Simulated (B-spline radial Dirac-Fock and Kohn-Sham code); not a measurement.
**Diagram lines of Pa**

System: atomic protactinium, configuration [Rn] 5f2 6d3 (not the ground configuration).

The computed values come from an atomic code on a B-spline grid: ΔSCF Dirac-Fock with Breit, self-energy and vacuum polarisation, finite nucleus, configuration average. A line energy is the difference of two single-hole energies; the list is a selection of electric-dipole transitions between resolved j subshells. Correlation and solid-state effects are left out.

| line | energy (eV) | wavelength (Å) |
| --- | --- | --- |
| Kβ2' (K-N3) | 111581.6 | 0.11112 |
| Kβ2'' (K-N2) | 111364.4 | 0.11133 |
| Kβ1 (K-M3) | 108413.0 | 0.11436 |
| Kβ3 (K-M2) | 107582.6 | 0.11525 |
| Kα1 (K-L3) | 95863.2 | 0.12933 |
| Kα2 (K-L2) | 92280.6 | 0.13436 |
| Lγ4 (L1-O3) | 20915.8 | 0.59278 |
| Lγ6 (L2-O4) | 20212.5 | 0.61340 |
| Lγ3 (L1-N3) | 20102.0 | 0.61678 |
| Lγ2 (L1-N2) | 19884.9 | 0.62351 |
| Lγ1 (L2-N4) | 19561.4 | 0.63382 |
| Lγ5 (L2-N1) | 18921.3 | 0.65526 |
| Lβ3 (L1-M3) | 16933.4 | 0.73219 |
| Lβ1 (L2-M4) | 16702.7 | 0.74230 |
| Lβ5 (L3-O5) | 16637.3 | 0.74522 |
| Lβ7 (L3-O1) | 16417.7 | 0.75518 |
| Lβ4 (L1-M2) | 16103.1 | 0.76994 |
| Lβ2 (L3-N5) | 16018.8 | 0.77399 |
| Lβ15 (L3-N4) | 15978.7 | 0.77593 |
| Lβ6 (L3-N1) | 15338.7 | 0.80831 |
| Lη (L2-M1) | 14940.9 | 0.82983 |
| Lα1 (L3-M5) | 13287.2 | 0.93311 |
| Lα2 (L3-M4) | 13120.1 | 0.94499 |
| Lℓ (L3-M1) | 11358.3 | 1.0916 |
| Mγ (M3-N5) | 3468.9 | 3.5741 |
| Mβ (M4-N6) | 3242.7 | 3.8235 |
| Mα1 (M5-N7) | 3085.5 | 4.0182 |
| Mα2 (M5-N6) | 3075.6 | 4.0312 |
| Mζ1 (M5-N3) | 2431.1 | 5.0999 |
| Mζ2 (M4-N2) | 2381.1 | 5.2069 |
